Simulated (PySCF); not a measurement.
Radial density of Mt¹⁰³⁺ (meitnerium, charge +103)

UHF, [He] 2s2 2p2, high-spin 3P determinant. All numbers are calculated (PySCF 2.14, scalar relativity by spin-free X2C-1e, in an uncontracted even-tempered set (17 s from 110 bohr⁻², ratio 2.2; 14 p from 140 bohr⁻², ratio 2.2; 5 d from 500 bohr⁻², ratio 2.4; 5 f from 760 bohr⁻², ratio 2.4; 4 g from 1100 bohr⁻², ratio 2.4)).

| r (bohr) | 4πr²ρ (e/bohr) | 4πr²(ρα − ρβ) |
| --- | --- | --- |
| 0.0143 | 83.75 | 21.3578 |
| 0.0240 | 85.16 | 41.0620 |
| 0.0404 | 86.67 | 39.9640 |
| 0.0679 | 24.70 | 11.9466 |
| 0.114 | 0.8222 | 0.4780 |
| 0.192 | 0.0009666 | 0.0008 |

Densities and radii are taken from the X2C orbitals without a picture-change correction, which distorts them close to the nucleus.

Spin-orbit coupling is strong in this species (close to jj coupling), so the high-spin LS determinant is a model state, not a physical level.
